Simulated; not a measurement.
**Nudged elastic band run: ClH$_{6}$InO$_{2}$Si**

The input (input.yaml):

```yaml
crystal:
  periodic: [false, false, false]
  atoms:
    - { symbol: In, position_ang: [0.14338, -0.513354, 0.087897] }
    - { symbol: Cl, position_ang: [-0.283431, -1.900863, 1.938169] }
    - { symbol: O, position_ang: [1.886275, -0.591253, -0.809846] }
    - { symbol: H, position_ang: [2.565883, -1.131422, -0.437748] }
    - { symbol: O, position_ang: [-1.333804, 0.557206, -0.659335] }
    - { symbol: H, position_ang: [-2.211869, 0.406275, -0.34538] }
    - { symbol: Si, position_ang: [-0.08708, 3.025943, 1.054662] }
    - { symbol: H, position_ang: [0.638744, 3.970679, 1.932489] }
    - { symbol: H, position_ang: [0.032052, 3.439283, -0.354212] }
    - { symbol: H, position_ang: [-1.492238, 2.913451, 1.490708] }
    - { symbol: H, position_ang: [0.57869, 1.697055, 1.237598] }
basis:
  gaussian: { orbitals: def2-SVP }
hamiltonian:
  xc: hf
neb:
  order_check: false
  images: 5
  f_tol: 0.05
  max_iterations: 60
  final_atoms:
    - { symbol: In, position_ang: [-0.17247376, 0.90680414, -0.05798394] }
    - { symbol: Cl, position_ang: [0.32965234, -0.80886189, 2.60438837] }
    - { symbol: O, position_ang: [1.4705593, -0.29782548, -0.05774403] }
    - { symbol: H, position_ang: [1.70909266, -0.83666488, -0.79652831] }
    - { symbol: O, position_ang: [-1.63682834, 0.07647201, -1.10603146] }
    - { symbol: H, position_ang: [-1.62336308, -0.83739532, -1.34082641] }
    - { symbol: Si, position_ang: [-0.1891914, 3.29441238, 0.93699378] }
    - { symbol: H, position_ang: [0.9293587, 3.44329938, 1.89390602] }
    - { symbol: H, position_ang: [-0.04007609, 4.29119875, -0.14870585] }
    - { symbol: H, position_ang: [-1.47624165, 3.51798814, 1.63244198] }
    - { symbol: H, position_ang: [1.13611331, -0.87642723, 1.57509185] }
  initial_path:
    images:
      - { positions_ang: [[0.14338, -0.513354, 0.087897], [-0.283431, -1.900863, 1.938169], [1.886275, -0.591253, -0.809846], [2.565883, -1.131422, -0.437748], [-1.333804, 0.557206, -0.659335], [-2.211869, 0.406275, -0.34538], [-0.08708, 3.025943, 1.054662], [0.638744, 3.970679, 1.932489], [0.032052, 3.439283, -0.354212], [-1.492238, 2.913451, 1.490708], [0.57869, 1.697055, 1.237598]] }
      - { positions_ang: [[0.10196707, -0.34015288, 0.05346835], [-0.18986231, -1.27830153, 2.21686158], [1.84085309, -0.37922579, -0.87203282], [2.39883288, -1.05442271, -0.67923858], [-1.45457951, 0.37006818, -0.7809272], [-2.20633121, -0.01612847, -0.50745515], [-0.02456529, 2.90979623, 1.00828126], [0.64769347, 3.54966789, 2.04210953], [0.33158175, 3.45285398, -0.22885793], [-1.41237125, 3.01733701, 1.30852451], [0.40338332, 1.64150808, 1.57426847]] }
      - { positions_ang: [[0.06055415, -0.16695176, 0.01903969], [-0.09629362, -0.65574005, 2.49555416], [1.79543117, -0.16719858, -0.93421965], [2.23178275, -0.97742342, -0.92072915], [-1.57535502, 0.18293036, -0.9025194], [-2.20079342, -0.43853193, -0.6695303], [0.03794941, 2.79364945, 0.96190052], [0.65664294, 3.12865678, 2.15173006], [0.63111151, 3.46642497, -0.10350387], [-1.33250451, 3.12122303, 1.12634101], [0.22807664, 1.58596116, 1.91093894]] }
      - { positions_ang: [[0.01914122, 0.00624936, -0.01538896], [-0.00272494, -0.03317858, 2.77424673], [1.75000926, 0.04482863, -0.99640647], [2.06473263, -0.90042413, -1.16221973], [-1.69613053, -0.00420746, -1.0241116], [-2.19525562, -0.8609354, -0.83160545], [0.10046412, 2.67750268, 0.91551978], [0.66559241, 2.70764567, 2.26135059], [0.93064126, 3.47999595, 0.0218502], [-1.25263776, 3.22510904, 0.94415752], [0.05276996, 1.53041424, 2.24760941]] }
      - { positions_ang: [[-0.04473044, 0.30643429, -0.02958729], [0.10806749, -0.29173969, 2.71762728], [1.65685927, -0.0693894, -0.68351899], [1.94618597, -0.87917105, -1.04032259], [-1.67636314, 0.02268569, -1.05141822], [-2.00462477, -0.85308871, -1.00134577], [0.00391228, 2.88313925, 0.92267778], [0.7535145, 2.95286357, 2.13886907], [0.60706881, 3.75039689, -0.03500182], [-1.32717239, 3.32273541, 1.17358567], [0.41388441, 0.72813375, 2.02343689]] }
      - { positions_ang: [[-0.1086021, 0.60661921, -0.04378562], [0.21885992, -0.55030079, 2.66100783], [1.56370929, -0.18360744, -0.37063151], [1.82763931, -0.85791797, -0.91842545], [-1.65659574, 0.04957885, -1.07872484], [-1.81399393, -0.84524201, -1.17108609], [-0.09263956, 3.08877581, 0.92983578], [0.8414366, 3.19808148, 2.01638754], [0.28349636, 4.02079782, -0.09185383], [-1.40170702, 3.42036178, 1.40301383], [0.77499886, -0.07414674, 1.79926437]] }
      - { positions_ang: [[-0.17247376, 0.90680414, -0.05798394], [0.32965234, -0.80886189, 2.60438837], [1.4705593, -0.29782548, -0.05774403], [1.70909266, -0.83666488, -0.79652831], [-1.63682834, 0.07647201, -1.10603146], [-1.62336308, -0.83739532, -1.34082641], [-0.1891914, 3.29441238, 0.93699378], [0.9293587, 3.44329938, 1.89390602], [-0.04007609, 4.29119875, -0.14870585], [-1.47624165, 3.51798814, 1.63244198], [1.13611331, -0.87642723, 1.57509185]] }
```

Run as:

```bash
$ dft run input.yaml --threads 2 --pin off --max-ram 3072MiB --backend cpu --events-out ev --progress --plain --runs-dir out
```

Output, in part (warnings, iteration lines):

```
NEB end point (image 0): max|allowed force component| = 9.416e-3 eV/Å (the criterion of neb.relax_end_points is 1.000e-2)
NEB end point (image 6): max|allowed force component| = 2.479e-2 eV/Å (the criterion of neb.relax_end_points is 1.000e-2)
NEB iter   1: max|band force component| = 5.958e0 eV/Å  barrier→ = 4.4222 eV  barrier← = 3.7541 eV  Δτ_max = 0.2000 Å  (241 SCF iters)
NEB iter   2: max|band force component| = 2.024e0 eV/Å  barrier→ = 3.1870 eV  barrier← = 2.5189 eV  Δτ_max = 0.2000 Å  (209 SCF iters)
NEB iter   3: max|band force component| = 1.876e0 eV/Å  barrier→ = 2.8389 eV  barrier← = 2.1708 eV  Δτ_max = 0.2000 Å  (182 SCF iters)
NEB iter   4: max|band force component| = 1.010e0 eV/Å  barrier→ = 2.6583 eV  barrier← = 1.9901 eV  Δτ_max = 0.1985 Å  (177 SCF iters)
NEB iter   5: max|band force component| = 5.373e-1 eV/Å  barrier→ = 2.5850 eV  barrier← = 1.9169 eV  Δτ_max = 0.1972 Å  (180 SCF iters)
NEB iter   6: max|band force component| = 7.715e-1 eV/Å  barrier→ = 2.6466 eV  barrier← = 1.9785 eV  Δτ_max = 0.0997 Å  (172 SCF iters)
NEB iter   7: max|band force component| = 8.961e-1 eV/Å  barrier→ = 2.7663 eV  barrier← = 2.0982 eV  Δτ_max = 0.0501 Å  (157 SCF iters)
NEB iter   8: max|band force component| = 7.987e-1 eV/Å  barrier→ = 2.8356 eV  barrier← = 2.1675 eV  Δτ_max = 0.0503 Å  (167 SCF iters)
NEB iter   9: max|band force component| = 7.486e-1 eV/Å  barrier→ = 2.9172 eV  barrier← = 2.2491 eV  Δτ_max = 0.1003 Å  (166 SCF iters)
NEB iter  10: max|band force component| = 7.000e-1 eV/Å  barrier→ = 2.9382 eV  barrier← = 2.2700 eV  Δτ_max = 0.1989 Å  (168 SCF iters)
NEB iter  11: max|band force component| = 5.688e-1 eV/Å  barrier→ = 2.7888 eV  barrier← = 2.1207 eV  Δτ_max = 0.2000 Å  (159 SCF iters)
NEB iter  12: max|band force component| = 1.179e0 eV/Å  barrier→ = 2.3609 eV  barrier← = 1.6928 eV  Δτ_max = 0.0998 Å  (156 SCF iters)
NEB iter  13: max|band force component| = 7.752e-1 eV/Å  barrier→ = 2.2230 eV  barrier← = 1.5549 eV  Δτ_max = 0.1007 Å  (156 SCF iters)
NEB iter  14: max|band force component| = 5.120e-1 eV/Å  barrier→ = 2.1534 eV  barrier← = 1.4853 eV  Δτ_max = 0.1976 Å  (149 SCF iters)
NEB iter  15: max|band force component| = 6.671e-1 eV/Å  barrier→ = 2.0056 eV  barrier← = 1.3375 eV  Δτ_max = 0.1001 Å  (155 SCF iters)
NEB iter  16: max|band force component| = 6.383e-1 eV/Å  barrier→ = 1.9582 eV  barrier← = 1.2901 eV  Δτ_max = 0.0997 Å  (164 SCF iters)
NEB iter  17: max|band force component| = 5.509e-1 eV/Å  barrier→ = 1.9331 eV  barrier← = 1.2650 eV  Δτ_max = 0.1004 Å  (159 SCF iters)
NEB iter  18: max|band force component| = 1.035e0 eV/Å  barrier→ = 1.9047 eV  barrier← = 1.2366 eV  CI = image 3  Δτ_max = 0.1003 Å  (161 SCF iters)
NEB iter  19: max|band force component| = 9.336e-1 eV/Å  barrier→ = 1.7916 eV  barrier← = 1.1235 eV  CI = image 3  Δτ_max = 0.1993 Å  (164 SCF iters)
NEB iter  20: max|band force component| = 6.594e-1 eV/Å  barrier→ = 1.6173 eV  barrier← = 0.9492 eV  CI = image 3  Δτ_max = 0.1982 Å  (170 SCF iters)
NEB iter  21: max|band force component| = 4.978e-1 eV/Å  barrier→ = 1.5203 eV  barrier← = 0.8522 eV  CI = image 3  Δτ_max = 0.1974 Å  (165 SCF iters)
NEB iter  22: max|band force component| = 4.489e-1 eV/Å  barrier→ = 1.4754 eV  barrier← = 0.8073 eV  CI = image 3  Δτ_max = 0.1961 Å  (169 SCF iters)
NEB iter  23: max|band force component| = 4.791e-1 eV/Å  barrier→ = 1.5124 eV  barrier← = 0.8443 eV  CI = image 3  Δτ_max = 0.1990 Å  (166 SCF iters)
NEB iter  24: max|band force component| = 7.622e-1 eV/Å  barrier→ = 1.6691 eV  barrier← = 1.0010 eV  CI = image 3  Δτ_max = 0.0998 Å  (168 SCF iters)
NEB iter  25: max|band force component| = 9.960e-1 eV/Å  barrier→ = 1.8245 eV  barrier← = 1.1564 eV  CI = image 3  Δτ_max = 0.1004 Å  (155 SCF iters)
NEB iter  26: max|band force component| = 1.017e0 eV/Å  barrier→ = 2.0028 eV  barrier← = 1.3347 eV  CI = image 3  Δτ_max = 0.2000 Å  (153 SCF iters)
NEB iter  27: max|band force component| = 1.344e0 eV/Å  barrier→ = 2.3814 eV  barrier← = 1.7133 eV  CI = image 3  Δτ_max = 0.2000 Å  (149 SCF iters)
NEB iter  28: max|band force component| = 1.375e0 eV/Å  barrier→ = 2.5226 eV  barrier← = 1.8545 eV  CI = image 3  Δτ_max = 0.2000 Å  (153 SCF iters)
NEB iter  29: max|band force component| = 1.442e0 eV/Å  barrier→ = 2.9121 eV  barrier← = 2.2440 eV  CI = image 3  Δτ_max = 0.2000 Å  (158 SCF iters)
NEB iter  30: max|band force component| = 1.571e0 eV/Å  barrier→ = 2.8498 eV  barrier← = 2.1816 eV  CI = image 3  Δτ_max = 0.1997 Å  (154 SCF iters)
NEB iter  31: max|band force component| = 1.843e0 eV/Å  barrier→ = 2.7681 eV  barrier← = 2.1000 eV  CI = image 3  Δτ_max = 0.2000 Å  (161 SCF iters)
NEB iter  32: max|band force component| = 1.712e0 eV/Å  barrier→ = 2.5861 eV  barrier← = 1.9180 eV  CI = image 3  Δτ_max = 0.1995 Å  (159 SCF iters)
NEB iter  33: max|band force component| = 1.518e0 eV/Å  barrier→ = 2.2513 eV  barrier← = 1.5832 eV  CI = image 3  Δτ_max = 0.1942 Å  (160 SCF iters)
NEB iter  34: max|band force component| = 1.495e0 eV/Å  barrier→ = 2.1688 eV  barrier← = 1.5006 eV  CI = image 3  Δτ_max = 0.1968 Å  (167 SCF iters)
NEB iter  35: max|band force component| = 1.626e0 eV/Å  barrier→ = 2.1819 eV  barrier← = 1.5138 eV  CI = image 3  Δτ_max = 0.1960 Å  (150 SCF iters)
NEB iter  36: max|band force component| = 1.845e0 eV/Å  barrier→ = 2.1720 eV  barrier← = 1.5039 eV  CI = image 3  Δτ_max = 0.1984 Å  (144 SCF iters)
NEB iter  37: max|band force component| = 1.958e0 eV/Å  barrier→ = 2.1519 eV  barrier← = 1.4838 eV  CI = image 3  Δτ_max = 0.2000 Å  (157 SCF iters)
NEB iter  38: max|band force component| = 1.869e0 eV/Å  barrier→ = 2.0122 eV  barrier← = 1.3441 eV  CI = image 3  Δτ_max = 0.1979 Å  (169 SCF iters)
NEB iter  39: max|band force component| = 1.892e0 eV/Å  barrier→ = 1.9796 eV  barrier← = 1.3115 eV  CI = image 3  Δτ_max = 0.1984 Å  (165 SCF iters)
NEB iter  40: max|band force component| = 2.046e0 eV/Å  barrier→ = 2.0685 eV  barrier← = 1.4004 eV  CI = image 3  Δτ_max = 0.1964 Å  (169 SCF iters)
NEB iter  41: max|band force component| = 1.771e0 eV/Å  barrier→ = 1.9344 eV  barrier← = 1.2663 eV  CI = image 3  Δτ_max = 0.2000 Å  (168 SCF iters)
NEB iter  42: max|band force component| = 1.866e0 eV/Å  barrier→ = 1.9963 eV  barrier← = 1.3282 eV  CI = image 3  Δτ_max = 0.2000 Å  (168 SCF iters)
NEB iter  43: max|band force component| = 2.267e0 eV/Å  barrier→ = 2.0828 eV  barrier← = 1.4147 eV  CI = image 3  Δτ_max = 0.2000 Å  (166 SCF iters)
NEB iter  44: max|band force component| = 2.498e0 eV/Å  barrier→ = 2.1181 eV  barrier← = 1.4500 eV  CI = image 3  Δτ_max = 0.2000 Å  (168 SCF iters)
NEB iter  45: max|band force component| = 2.379e0 eV/Å  barrier→ = 2.0780 eV  barrier← = 1.4098 eV  CI = image 3  Δτ_max = 0.1996 Å  (158 SCF iters)
NEB iter  46: max|band force component| = 2.480e0 eV/Å  barrier→ = 2.1008 eV  barrier← = 1.4327 eV  CI = image 3  Δτ_max = 0.1980 Å  (149 SCF iters)
NEB iter  47: max|band force component| = 2.545e0 eV/Å  barrier→ = 2.1021 eV  barrier← = 1.4340 eV  CI = image 3  Δτ_max = 0.1988 Å  (161 SCF iters)
NEB iter  48: max|band force component| = 2.395e0 eV/Å  barrier→ = 2.0520 eV  barrier← = 1.3838 eV  CI = image 3  Δτ_max = 0.1991 Å  (152 SCF iters)
NEB iter  49: max|band force component| = 2.364e0 eV/Å  barrier→ = 1.9755 eV  barrier← = 1.3074 eV  CI = image 3  Δτ_max = 0.1987 Å  (158 SCF iters)
NEB iter  50: max|band force component| = 2.453e0 eV/Å  barrier→ = 1.9984 eV  barrier← = 1.3303 eV  CI = image 3  Δτ_max = 0.2000 Å  (163 SCF iters)
NEB iter  51: max|band force component| = 2.627e0 eV/Å  barrier→ = 2.0330 eV  barrier← = 1.3649 eV  CI = image 3  Δτ_max = 0.1988 Å  (151 SCF iters)
NEB iter  52: max|band force component| = 2.260e0 eV/Å  barrier→ = 1.8949 eV  barrier← = 1.2268 eV  CI = image 3  Δτ_max = 0.1941 Å  (152 SCF iters)
NEB iter  53: max|band force component| = 2.118e0 eV/Å  barrier→ = 1.7643 eV  barrier← = 1.0962 eV  CI = image 3  Δτ_max = 0.1967 Å  (156 SCF iters)
NEB iter  54: max|band force component| = 2.023e0 eV/Å  barrier→ = 1.7151 eV  barrier← = 1.0470 eV  CI = image 3  Δτ_max = 0.1985 Å  (152 SCF iters)
NEB iter  55: max|band force component| = 1.968e0 eV/Å  barrier→ = 1.6345 eV  barrier← = 0.9664 eV  CI = image 3  Δτ_max = 0.1982 Å  (145 SCF iters)
NEB iter  56: max|band force component| = 1.912e0 eV/Å  barrier→ = 1.6017 eV  barrier← = 0.9336 eV  CI = image 3  Δτ_max = 0.2000 Å  (150 SCF iters)
NEB iter  57: max|band force component| = 1.864e0 eV/Å  barrier→ = 1.5245 eV  barrier← = 0.8564 eV  CI = image 3  Δτ_max = 0.1985 Å  (153 SCF iters)
NEB iter  58: max|band force component| = 1.693e0 eV/Å  barrier→ = 1.4365 eV  barrier← = 0.7684 eV  CI = image 3  Δτ_max = 0.2000 Å  (150 SCF iters)
NEB iter  59: max|band force component| = 2.424e0 eV/Å  barrier→ = 1.4647 eV  barrier← = 0.7966 eV  CI = image 3  Δτ_max = 0.2000 Å  (163 SCF iters)
NEB iter  60: max|band force component| = 4.647e0 eV/Å  barrier→ = 1.2965 eV  barrier← = 0.6284 eV  CI = image 3  Δτ_max = 0.0998 Å  (149 SCF iters)
Error: NEB band did not converge after 60 iterations: max|band force component| = 4.65e0 eV/Å (threshold 5.0e-2); raise `neb.max_iterations` in a new run, which can start from the last band evaluated (`neb.initial_path`, with `crystal.atoms` and `neb.final_atoms` set to its first and last images), …
```

It did not converge within its limit. The band didn't meet its force threshold, so its energies are provisional: the largest band force was still 4.65 eV/Å, and over the last iterations the top moved between 1.30 and 1.46 eV. Neighbouring images lie up to 4.1 Å apart, so the band is torn or far too coarse. The orbitals stay closed-shell, which can raise the energy where a bond breaks towards radicals; this wasn't checked here.

Final band (atoms are numbered from 1 in the order of the input):

```json
{"image": "0", "path coordinate (Å)": "0.00", "energy (eV)": "0.00", "In1–Cl2 (Å)": "2.35", "Si7–H11 (Å)": "1.50", "In1–Si7 (Å)": "3.68"}
{"image": "1", "path coordinate (Å)": "4.07", "energy (eV)": "0.02", "In1–Cl2 (Å)": "2.35", "Si7–H11 (Å)": "1.49", "In1–Si7 (Å)": "3.89"}
{"image": "2", "path coordinate (Å)": "8.14", "energy (eV)": "0.02", "In1–Cl2 (Å)": "2.34", "Si7–H11 (Å)": "1.50", "In1–Si7 (Å)": "3.58"}
{"image": "3", "path coordinate (Å)": "12.21", "energy (eV)": "1.30", "In1–Cl2 (Å)": "3.32", "Si7–H11 (Å)": "4.45", "In1–Si7 (Å)": "2.61"}
{"image": "4", "path coordinate (Å)": "14.72", "energy (eV)": "0.86", "In1–Cl2 (Å)": "2.93", "Si7–H11 (Å)": "4.31", "In1–Si7 (Å)": "2.61"}
{"image": "5", "path coordinate (Å)": "17.22", "energy (eV)": "0.68", "In1–Cl2 (Å)": "3.23", "Si7–H11 (Å)": "4.49", "In1–Si7 (Å)": "2.59"}
{"image": "6", "path coordinate (Å)": "19.74", "energy (eV)": "0.67", "In1–Cl2 (Å)": "3.21", "Si7–H11 (Å)": "4.42", "In1–Si7 (Å)": "2.59"}
```

Time of the run: 8 min on 2 threads of Intel(R) Xeon(R) 6975P-C (Granite Rapids), on a shared host, peak memory 0.34 GiB.
